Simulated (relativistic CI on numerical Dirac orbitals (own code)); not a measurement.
Radial Dirac CI calculation of At⁺.

Command:

```sh
python run_levels.py task.json out
```

Input:

```
atom At  Z=85  charge=1  electrons=84
nucleus A=210  rms_radius_fm=5.5391
hamiltonian dirac-coulomb  breit=on  qed=on  c_scale=1
orbitals kli  potential=per-configuration
slater_scale 1
correlation none
mixing on
grid step=0.0125 r_max=80.9
scf mixing=0.4 start=green max_iterations=150 tolerance=2e-08 node_fill=0.05
configurations
  [Xe] 4f14 5d10 6s2 6p4
  [Xe] 4f14 5d10 6s2 6p3 6d
  [Xe] 4f14 5d10 6s 6p5
  [Xe] 4f14 5d10 6s2 6p3 7s
  [Xe] 4f14 5d10 6s2 6p2 6d2
end
```

Output:

```
SCF 1: [Xe] 4f14 5d10 6s2 6p4
 iter      energy (Ha)   residual   last orbital (Ha)
    1    -22880.969494   2.61e+00     -1.02404
    2    -22907.019912   8.13e-01     -0.65054
    3    -22909.065866   3.04e-01     -0.60254
    4    -22909.322368   9.51e-02     -0.64937
    5    -22909.329098   2.78e-02     -0.63856
    6    -22909.326983   7.85e-03     -0.63141
    7    -22909.328260   1.40e-04     -0.63342
    8    -22909.328305   1.67e-04     -0.63345
    9    -22909.328277   4.89e-05     -0.63342
   10    -22909.328284   2.19e-06     -0.63344
   11    -22909.328284   5.17e-07     -0.63344
   12    -22909.328284   2.50e-08     -0.63344
   13    -22909.328284   1.59e-09     -0.63344
SCF 2: [Xe] 4f14 5d10 6s2 6p3 6d
 iter      energy (Ha)   residual   last orbital (Ha)
    1    -22881.048986   2.59e+00     -0.36222
    2    -22906.600363   8.12e-01     -0.24993
    3    -22908.647235   3.06e-01     -0.24091
    4    -22908.905981   8.07e-02     -0.25369
    5    -22908.908658   6.07e-02     -0.25243
    6    -22908.907571   7.66e-03     -0.24689
    7    -22908.908479   2.75e-03     -0.24735
    8    -22908.908912   1.86e-04     -0.24754
    9    -22908.908893   2.31e-05     -0.24753
   10    -22908.908891   3.28e-06     -0.24753
   11    -22908.908890   4.84e-07     -0.24753
   12    -22908.908890   5.13e-08     -0.24753
   13    -22908.908890   3.20e-09     -0.24753
SCF 3: [Xe] 4f14 5d10 6s 6p5
 iter      energy (Ha)   residual   last orbital (Ha)
    1    -22880.689996   2.60e+00     -1.02404
    2    -22906.485966   8.12e-01     -0.64979
    3    -22908.526783   3.06e-01     -0.60537
    4    -22908.784033   8.92e-02     -0.65440
    5    -22908.790112   3.52e-02     -0.64460
    6    -22908.788171   8.63e-03     -0.63451
    7    -22908.789415   8.33e-04     -0.63673
    8    -22908.789564   2.82e-04     -0.63692
    9    -22908.789526   3.06e-05     -0.63687
   10    -22908.789530   2.11e-06     -0.63688
   11    -22908.789530   8.01e-07     -0.63688
   12    -22908.789530   1.65e-08     -0.63688
SCF 4: [Xe] 4f14 5d10 6s2 6p3 7s
 iter      energy (Ha)   residual   last orbital (Ha)
    1    -22881.315446   2.58e+00     -0.39703
    2    -22906.643807   8.14e-01     -0.32151
    3    -22908.714205   3.03e-01     -0.30844
    4    -22908.969263   8.69e-02     -0.31618
    5    -22908.973728   4.47e-02     -0.31426
    6    -22908.971238   7.08e-03     -0.31074
    7    -22908.972389   4.84e-04     -0.31112
    8    -22908.972524   3.03e-04     -0.31114
    9    -22908.972489   2.45e-05     -0.31111
   10    -22908.972486   5.36e-06     -0.31111
   11    -22908.972486   1.65e-06     -0.31111
   12    -22908.972486   1.90e-08     -0.31111
SCF 5: [Xe] 4f14 5d10 6s2 6p2 6d2
 iter      energy (Ha)   residual   last orbital (Ha)
    1    -22881.059969   2.54e+00     -0.36222
    2    -22906.110694   8.11e-01     -0.25915
    3    -22908.169002   3.09e-01     -0.26255
    4    -22908.430821   6.03e-02     -0.28480
    5    -22908.413096   6.45e-02     -0.27337
    6    -22908.430875   1.46e-03     -0.27732
    7    -22908.431167   3.38e-04     -0.27733
    8    -22908.431132   7.33e-05     -0.27733
    9    -22908.431123   1.80e-05     -0.27733
   10    -22908.431126   1.76e-06     -0.27733
   11    -22908.431126   3.03e-07     -0.27733
   12    -22908.431126   3.80e-09     -0.27733
orbital energies (Ha): 5s -7.2436  5p1/2 -5.5155  5p3/2 -4.4350  5d3/2 -1.9791  5d5/2 -1.8378  6s -1.1449  6p1/2 -0.7529  6p3/2 -0.6334
configuration averages (Ha): Dirac-Coulomb, Breit, QED
  6s2 6p4                     -22909.328284   28.156682   19.513852
  6s2 6p3 6d                  -22908.908890   28.155806   19.513887
  6s 6p5                      -22908.789530   28.156672   19.511734
  6s2 6p3 7s                  -22908.972486   28.156051   19.514247
  6s2 6p2 6d2                 -22908.431126   28.154730   19.513878
levels: no., configuration, term, J, E (cm-1), weight
   1 6s2 6p4                3P   2                0.0  0.79
   2 6s2 6p4                3P   0            10308.0  0.55
   3 6s2 6p4                3P   1            23863.4  0.99
   4 6s2 6p4                1D   2            31311.8  0.79
   5 6s2 6p4                1S   0            62360.7  0.55
   6 6s2 6p3 7s             5S*  2            67888.8  0.55
   7 6s2 6p3 7s             3S*  1            70906.8  0.41
   8 6s2 6p3 6d             5D*  2            78239.6  0.35
   9 6s2 6p3 6d             5D*  3            78865.9  0.51
  10 6s2 6p3 6d             5D*  4            79413.4  0.58
  11 6s2 6p3 6d             5D*  1            79430.0  0.57
  12 6s2 6p3 6d             5D*  0            79886.9  0.62
  13 6s2 6p3 6d             3D*  2            81255.6  0.34
  14 6s2 6p3 6d             3D*  1            90049.0  0.42
lowest total energy -22861.760398 Ha
end: converged
```

Against the reference input this run has: end of the grid at 80.9 bohr. The reference run ends at -22861.760398 Ha with Breit and QED terms. The change (end of the grid at 80.9 bohr) leaves the energy and the levels as they were.

With so few configurations and no correlation, terms lie too far apart (by 10 to 50 % or more near neutrality), their order can be wrong, and levels of other configurations are missing.
